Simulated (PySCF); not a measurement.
Geometries of 2 isomers of C2H3F3GaN, from PBE0-D3(BJ)/def2-SVP geometry optimisation, gas phase in PySCF. One conformer each, no zero-point energy, no frequencies.

Task: Which is lower in electronic energy at this level?
A.
```xyz
10
angstrom
Ga    -0.011   -0.014   -2.404
N      0.035   -0.004   -0.347
C      0.035   -0.004    0.802
C      0.032   -0.002    2.246
H     -1.004   -0.056    2.610
H      0.500    0.922    2.615
H      0.594   -0.870    2.618
F      1.702   -0.019   -2.759
F     -0.877    1.478   -2.698
F     -0.881   -1.507   -2.680
```
B.
```xyz
10
angstrom
Ga    -0.008   -0.017   -2.418
C      0.037   -0.015   -0.308
N      0.034   -0.009    0.848
C      0.030    0.001    2.256
H     -1.008   -0.027    2.617
H      0.519    0.917    2.615
H      0.573   -0.878    2.628
F      1.704   -0.023   -2.796
F     -0.873    1.480   -2.718
F     -0.884   -1.506   -2.720
```

Result: A. That is Ga(NCMe)F3 (`CC#[N]->[Ga]([F])([F])[F]`), 19.7 kcal/mol below the other.

| SMILES | atoms numbered as above | E (Eh) | relative (kcal/mol) | relative (kJ/mol) | dipole (D) |
| --- | --- | --- | --- | --- | --- |
| CC#[N]->[Ga]([F])([F])[F] | – | -2356.01879 | 0.0 | 0.0 | 9.80 |
| C[N+]#[C-]->[Ga]([F])([F])[F] | – | -2355.98733 | 19.7 | 82.6 | 9.85 |

Of two timed runs behind this (PBE0-D3(BJ)/def2-SVP geometry optimisation; inputs of 10 atoms), the shorter took 35 s of wall time and the longer 56 s, on one thread of Arm Neoverse V1 or Intel Xeon 6975P-C. The hosts were shared with other jobs.
